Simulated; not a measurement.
**Redistribution: C3H7F + C2H3F2I → C3H7I + C2H3F3**

Gas-phase species: C3H7F (2-fluoropropane) `CC(C)F`, singlet; C2H3F2I `FCC(F)I`, singlet; C3H7I (2-iodopropane) `CC(C)I`, singlet; C2H3F3 (1,1,2-trifluoroethane) `FCC(F)F`, singlet. The partners trade F for I; both sit on C, so the bond types are kept.

Shapes, held fixed at every level: PBE0-D4/def2-TZVP. Flexible molecules stand in one conformer, not always the lowest. Programs: an electronic-structure code. The zero-point and thermal change to 298 K, harmonic and unscaled (PBE0-D4/def2-TZVP), is +1.2 kJ/mol.

| level | kind | ΔH(298 K) (kJ/mol) | less CCSD(T)/def2-TZVPP |
| --- | --- | --- | --- |
| HF/def2-SVP | Hartree–Fock | -42.2 | -13.4 |
| SPW92/def2-TZVPP | LDA | -19.9 | +8.9 |
| PBE-D4/def2-TZVPP | GGA | -18.7 | +10.1 |
| PBE0-D4/def2-TZVPP | global hybrid | -24.1 | +4.7 |
| wB97X-V/def2-TZVPP | range-separated hybrid | -23.0 | +5.8 |
| CCSD(T)/def2-SVP | coupled cluster or CI | -39.1 | -10.3 |
| CCSD(T)/def2-TZVPP | coupled cluster or CI | -28.8 | 0.0 |

The highest level, CCSD(T)/def2-TZVPP, gives ΔH(298 K) = -28.8 kJ/mol; the levels span -42.2 to -18.7. The column of differences is taken from that level and isn't an error. No measured value is set beside it here. For atoms past krypton def2 sets carry core potentials with scalar relativity. Outer-core shells of I are correlated, in sets that cover them unevenly.

Run times: 28 timed runs behind this (inputs of 8 to 11 atoms) needed 0.7 s to 2.6 min of wall time each (median 3.6 s), on 2 to 4 threads of AMD EPYC 7B13 or Arm Neoverse V2 (where recorded). Of these: PBE-D4/def2-TZVPP single point (4 runs), 1.4 to 2.5 s each; PBE0-D4/def2-TZVP vibrational analysis (4 runs), 59 s to 2 min each. Each time covers all that its run computed. Some hosts were shared, so the times are rough. The program was a development build.
